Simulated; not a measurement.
Reactions of CH₅BN₂O (`N=COBN`).

Program: an electronic-structure code. Geometries: PBE0-D4/def2-TZVP. ΔE: electronic, gas phase. CCSD(T)/CBS adds triple-zeta CCSD(T) − MP2 to the extrapolated MP2 energy (def2 sets, frozen cores). This one scheme is used for every species. DFT in def2-TZVPP. One conformer a species, not always the lowest.

```
                                         reaction  CCSD/CBS(def2) (kcal/mol)  PBE-D4 (kcal/mol)
              `N=COBN` + `OCF` → `N=COCF` + `NBO`                        4.2                4.2
              `N=COBN` + `C=N` → `C=NC=N` + `NBO`                       -1.7               -1.6
                 `N=COBN` + HCl → `NBCl` + `N=CO`                        3.3                1.3
    `N=COBN` + `O[SiH2]F` → `NBO[SiH2]F` + `N=CO`                       -4.0               -3.8
`N=COBN` + `[BH2][AlH2]` → `BBN` + `N=C[O][AlH2]`                       -6.7               -6.0
```

Give the CCSD(T)/CBS values in the same order. (An estimate is asked.)

The program gave: 4.3, -1.7, 3.3, -3.5, -6.5 kcal/mol.

Largest T1 diagnostic: 0.015, for `N=C[O][AlH2]`.

Wall times of runs on species here: PBE0-D4/def2-TZVP vibrational analysis (13 runs), 1.5 s to 3 min each. They ran on 2 threads of various Arm Neoverse and Intel Xeon processors (where recorded). Some shared hosts; development build.
